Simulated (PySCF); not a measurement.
²⁹Si chemical shifts

- shielding tensors at PBE0/pcSseg-1 (GIAO)
- coordinates at the GFN2-xTB level
- code: PySCF 2.14.0 with density-fitted response routines
- one averaged value for each set of equivalent atoms, one computed conformer, gas phase, relativity neglected

Shieldings were converted by a linear fit to measured shifts: ²⁹Si (scatter 8.9 ppm rms, 25.8 ppm with the 6 outliers that the fit left out vs TMS, solution or neat liquid). Occasional misses reach two or three times the rms, and more in compound classes unlike the fitted ones.

Give the ²⁹Si shifts of `C=CC[Si@H](Cl)N=C`, `N[Si@@]1(O[SiH3])CC[Si@H](O)O1`, `C[SiH2][SiH2]/C(=C/F)[SiH2]C(F)F`, `CC[Si@@H]1O[SiH2]O[Si@@H](N)O1`, `C=C[Si@H](F)C(=C)O[SiH3]`, `CS[Si@@H]1C=C[SiH2]C(F)=C1`, `CCC[Si](O)(O)CC`, `C#C[C@@](F)(C[SiH3])[SiH2]O`, `C1CC1[SiH]1N[SiH2]N[SiH2]N1`.

## Answers


```csv
compound,environment,δ (ppm)
C=CC[Si@H](Cl)N=C,"silicon bonded to C, Cl, N, H",-14.4
[NH2:1][Si@@:2]1([O:3][SiH3:4])[CH2:5][CH2:6][Si@H:7]([OH:8])[O:9]1,"Si7: silicon bonded to C, 2 O, H, in a 5-membered ring",-17.4
[NH2:1][Si@@:2]1([O:3][SiH3:4])[CH2:5][CH2:6][Si@H:7]([OH:8])[O:9]1,"Si2: silicon bonded to C, N, 2 O, in a 5-membered ring",-24.7
[NH2:1][Si@@:2]1([O:3][SiH3:4])[CH2:5][CH2:6][Si@H:7]([OH:8])[O:9]1,"Si4: silicon bonded to O, 3 H",-45.4
[CH3:1][SiH2:2][SiH2:3]/[C:4](=[CH:5]/[F:6])[SiH2:7][CH:8]([F:9])[F:10],"Si7: silicon bonded to 2 C, 2 H",-55.3
[CH3:1][SiH2:2][SiH2:3]/[C:4](=[CH:5]/[F:6])[SiH2:7][CH:8]([F:9])[F:10],"Si2: silicon bonded to C, Si, 2 H",-64.5
[CH3:1][SiH2:2][SiH2:3]/[C:4](=[CH:5]/[F:6])[SiH2:7][CH:8]([F:9])[F:10],"Si3: silicon bonded to C, Si, 2 H",-65.2
[CH3:1][CH2:2][Si@@H:3]1[O:4][SiH2:5][O:6][Si@@H:7]([NH2:8])[O:9]1,"Si3: silicon bonded to C, 2 O, H, in a 6-membered ring",-27.9
[CH3:1][CH2:2][Si@@H:3]1[O:4][SiH2:5][O:6][Si@@H:7]([NH2:8])[O:9]1,"Si5: silicon bonded to 2 O, 2 H, in a 6-membered ring",-39.0
[CH3:1][CH2:2][Si@@H:3]1[O:4][SiH2:5][O:6][Si@@H:7]([NH2:8])[O:9]1,"Si7: silicon bonded to N, 2 O, H, in a 6-membered ring",-50.2
[CH2:1]=[CH:2][Si@H:3]([F:4])[C:5](=[CH2:6])[O:7][SiH3:8],"Si3: silicon bonded to 2 C, F, H",-22.8
[CH2:1]=[CH:2][Si@H:3]([F:4])[C:5](=[CH2:6])[O:7][SiH3:8],"Si8: silicon bonded to O, 3 H",-44.0
[CH3:1][S:2][Si@@H:3]1[CH:4]=[CH:5][SiH2:6][C:7]([F:8])=[CH:9]1,"Si3: silicon bonded to 2 C, S, H, in a 6-membered ring",-25.5
[CH3:1][S:2][Si@@H:3]1[CH:4]=[CH:5][SiH2:6][C:7]([F:8])=[CH:9]1,"Si6: silicon bonded to 2 C, 2 H, in a 6-membered ring",-69.1
CCC[Si](O)(O)CC,"silicon bonded to 2 C, 2 O",-11.1
[CH:1]#[C:2][C@@:3]([F:4])([CH2:5][SiH3:6])[SiH2:7][OH:8],"Si7: silicon bonded to C, O, 2 H",-25.6
[CH:1]#[C:2][C@@:3]([F:4])([CH2:5][SiH3:6])[SiH2:7][OH:8],"Si6: silicon bonded to C, 3 H",-74.1
[CH2:1]1[CH2:2][CH:3]1[SiH:4]1[NH:5][SiH2:6][NH:7][SiH2:8][NH:9]1,"Si4: silicon bonded to C, 2 N, H, in a 6-membered ring",-28.4
[CH2:1]1[CH2:2][CH:3]1[SiH:4]1[NH:5][SiH2:6][NH:7][SiH2:8][NH:9]1,"Si6/8: silicon bonded to 2 N, 2 H, in a 6-membered ring (×2)",-36.0
```

Timing: 9 timed runs behind this (PBE0/pcSseg-1 NMR shielding; inputs of 15 to 22 atoms) needed 39 to 93 s of wall time each (median 71 s), on one thread of various Arm Neoverse and Intel Xeon processors (where recorded). Some hosts were shared with other jobs, which can slow a run.
